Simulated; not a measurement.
Start from `N=CNCS` and change one atom or group to get `BNCS`.

PBE0-D4/def2-TZVP geometries, multiplicity 1. Each molecule was computed in one conformer, which needn't be the lowest.

```
                                      property  `N=CNCS`
size of the dipole moment (PBE/def2-TZVPP) / D      2.85
            LUMO energy (PBE0/def2-TZVPP) / eV      0.36
         HOMO energy (ωB97M-V/def2-TZVPP) / eV     -8.92
         LUMO energy (ωB97M-V/def2-TZVPP) / eV      2.27
           HOMO–LUMO gap (PBE/def2-TZVPP) / eV      4.77
            HOMO energy (PBE0/def2-TZVPP) / eV     -6.70
```

Task: Give the same properties after the change, and the shifts. (Estimate.)

Result: the program gave:
```tsv
property	`BNCS`	shift
size of the dipole moment (PBE/def2-TZVPP) / D	2.18	-0.67
LUMO energy (PBE0/def2-TZVPP) / eV	-0.17	-0.53
HOMO energy (ωB97M-V/def2-TZVPP) / eV	-9.43	-0.51
LUMO energy (ωB97M-V/def2-TZVPP) / eV	1.67	-0.60
HOMO–LUMO gap (PBE/def2-TZVPP) / eV	4.82	0.05
HOMO energy (PBE0/def2-TZVPP) / eV	-7.18	-0.48
```

With PBE0 the HOMO falls by 0.48 eV and the LUMO falls by 0.53 eV, so the gap narrows by about 0.05 eV. PBE moves the HOMO by -0.50 eV and ωB97M-V by -0.51 eV. Dipoles are sizes alone; their direction can turn.

Positive LUMOs are unbound, so they and the gaps depend on the basis.

Wall-clock times of runs on species here (10 to 11 atoms): PBE0-D4/def2-TZVPP single point (2 runs), 2.2 to 4.1 s each on 2 to 4 threads; PBE0-D4/def2-TZVP vibrational analysis, 2.9 min on 2 threads. They ran on Arm Neoverse V2 or Intel Xeon Platinum 8375C. The hosts were shared with other jobs. The program was a development build.
